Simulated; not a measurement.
Reactions of `N[CH2][Al]([OH])[SH]`.

Computed with an electronic-structure code on PBE0-D4/def2-TZVP structures; ΔE is electronic, products minus reactants. CCSD(T)/CBS is the MP2 limit (def2-TZVPP, def2-QZVPP) plus CCSD(T) − MP2 in def2-TZVPP, frozen cores. This one scheme is used for every species. DFT in def2-TZVPP. Triplets are unrestricted, without spin–orbit coupling. One conformer a species, not always the lowest.

```tsv
reaction	HF/CBS(def2) (kJ/mol)	LDA (SPW92) (kJ/mol)	CCSD(T)/CBS(def2) (kJ/mol)
`N[CH2][Al]([OH])[SH]` → `[CH2]` (triplet) + `[NH2][Al]([OH])[SH]`	127	374	284
`N[CH2][Al]([OH])[SH]` + H₂O → `[OH][Al]([OH])[SH]` + CH₃NH₂	-178	-136	-152
`N[CH2][Al]([OH])[SH]` + H₂S → `[OH][Al]([SH])[SH]` + CH₃NH₂	-146	-117	-132
`N[CH2][Al]([OH])[SH]` + H₂ → `[CH3][Al]([OH])[SH]` + NH₃	-151	-119	-133
`N[CH2][Al]([OH])[SH]` → `C[O][Al]([NH2])[SH]`	-115	-77	-91
```

Largest T1 diagnostic: 0.012, for `[OH][Al]([OH])[SH]`.

Wall times of runs on species here: PBE0-D4/def2-TZVP vibrational analysis (11 runs), 0.15 s to 2.7 min each. They ran on 2 to 4 threads of AMD EPYC 7R13 or Arm Neoverse V1 (where recorded). Some shared hosts; development build.
